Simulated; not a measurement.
Molecule: HTe, charge 1, multiplicity 3. 
Geometry from a B3LYP-D3(BJ)/def2-TZVP optimisation:
```xyz
2

Te     0.0000     0.0000    -0.0316
H      0.0000     0.0000     1.6435
```
Charge +1, spin multiplicity 3.

Basis-set convergence of Hartree-Fock and CCSD correlation energies (hartree) with the program. Correlated levels leave the core frozen; radicals and triplets are spin-unrestricted; no spin-orbit term is included. The frozen core is the preceding noble-gas configuration, with the filled d and f shells of earlier blocks. Past Kr the def2 sets carry scalar-relativistic core potentials.

```tsv
basis	functions	E(HF)	E(corr, CCSD)
def2-SVP	31	-267.27458	-0.08400
def2-TZVPP	64	-267.28573	-0.10782
def2-QZVPP	112	-267.28735	-0.11525
```

Question: Extrapolate the correlation energy of the two largest sets (X = 3 and 4) as X^-3.

Answer: E(corr) = (64·(-0.11525) - 27·(-0.10782))/37 = -0.1207 Eh, an estimate of the basis-set limit. The largest set recovers 95.5 % of it.
